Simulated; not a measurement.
The numbers below are computed, except where a source is named.
All-electron atom: Db4+ in [Rn] 5f14 6d1.

Level of theory: scalar-relativistic Kohn-Sham, LDA (Slater exchange, VWN5 correlation), spin-polarised, spherical densities, finite nucleus; open shells are filled with parallel spins first (spin-orbit coupling, left out, can overturn this in heavy ions); Fermi nuclear charge, rms radius 5.96 fm (estimated from 0.836 A^(1/3) + 0.57 fm) (a radial shooting solver on a logarithmic mesh with Libxc functionals).

Energy parts (eV):
total: -1072852.58
kinetic: 1349759.47
electron-nucleus: -2793103.02
Hartree: 386375.26
exchange-correlation: -15884.30

Orbitals (lengths in bohr, moments of r in powers of bohr; <r^-3> diverges for s and p1/2):
orbital  occ.  eigenvalue (eV)       <r^4>      <r^2>  <r^-3>
1s up       1        -161553.4   9.336e-08  0.0001758       -
1s down     1        -161553.4   9.336e-08  0.0001758       -
2s up       1        -31917.42  0.00001187   0.002578       -
2s down     1        -31917.40  0.00001187   0.002578       -
2p up       3        -25038.15  0.00001276   0.002516   85290
2p down     3        -25038.13  0.00001276   0.002516   85290
3s up       1        -8418.437   0.0004188    0.01662       -
3s down     1        -8418.428   0.0004188    0.01662       -
3p up       3        -6562.867   0.0005661    0.01902   21820
3p down     3        -6562.858   0.0005661    0.01902   21820
3d up       5        -5273.775   0.0004479    0.01607    2102
3d down     5        -5273.759   0.0004479    0.01607    2102
4s up       1        -2336.475    0.007967    0.07478       -
4s down     1        -2336.455    0.007967    0.07478       -
4p up       3        -1733.976     0.01207    0.09137    6143
4p down     3        -1733.957     0.01207    0.09137    6143
4d up       5        -1243.025     0.01472    0.09852   552.4
4d down     5        -1243.003     0.01472    0.09852   552.4
4f up       7        -762.5311     0.01415    0.09110   128.8
4f down     7        -762.5103     0.01415    0.09109   128.8
5s up       1        -590.9892      0.1225     0.2967       -
5s down     1        -590.9460      0.1225     0.2967       -
5p up       3        -393.9232      0.2152     0.3898    1666
5p down     3        -393.8836      0.2152     0.3897    1666
5d up       5        -221.1992      0.3975     0.5165   127.9
5d down     5        -221.1532      0.3970     0.5163   127.9
5f up       7         -63.5742       1.668     0.9476   18.17
5f down     7         -63.4251       1.638     0.9413   18.24
6s up       1        -124.0927       2.649      1.365       -
6s down     1        -123.8202       2.628      1.361       -
6p up       3         -76.5696       6.720      2.147   277.2
6p down     3         -76.0580       6.636      2.134   279.9
6d up       1         -38.8545       27.86      4.275   12.40
6d down     0         -38.0742       27.97      4.271   12.55

The highest occupied level is 6d up at -38.854 eV. The density falls to 0.001 e/bohr^3 at r = 3.25 bohr. The electron density at the nucleus is 2.126e+07 e/bohr^3 (large components only). The spin density at the nucleus is -27.63 e/bohr^3 (1s -0.21, 2s -1.15, 3s 0.35, 4s 0.40, 5s 0.23, 6s -27.25).

Run time: the calculation behind this took 0.35 s (wall time) on one thread (processor not recorded).
